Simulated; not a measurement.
Results of a calculation; reference values are marked as such.
The nuclear charge of neutral californium is varied continuously with 98 electrons held in [Rn] 5f10 7s2. Code: a radial shooting solver on a logarithmic mesh with Libxc functionals. Model: Dirac Kohn-Sham, PBE, spin-unpolarised, spherical densities, point nucleus; open shells fill j = l - 1/2 first. By the Hellmann-Feynman theorem dE/dZ = E(electron-nucleus)/Z, the electronic potential at the nucleus.

Z      E (hartree)  E(electron-nucleus)/Z (hartree)   HOMO  e(HOMO) (eV)  <r> HOMO (bohr)
97.75  -32887.6228                         -884.425  5f7/2        -0.468            1.288
98     -33109.2719                         -888.770  5f7/2        -3.052            1.242
98.25  -33332.0090                         -893.129  7s1/2        -5.551            3.757
98.5   -33555.8381                         -897.507  7s1/2        -7.235            3.600
98.75  -33780.7639                         -901.903  7s1/2        -9.025            3.464
99     -34006.7913                         -906.319  7s1/2       -10.911            3.345

The central difference of E at Z = 98 is -888.772 hartree, to compare with the third column; the second derivative is -17.4 hartree.

Cost: 6 timed runs behind this took 0.34 to 0.46 s of wall time each (median 0.36 s), on one thread (processor not recorded).
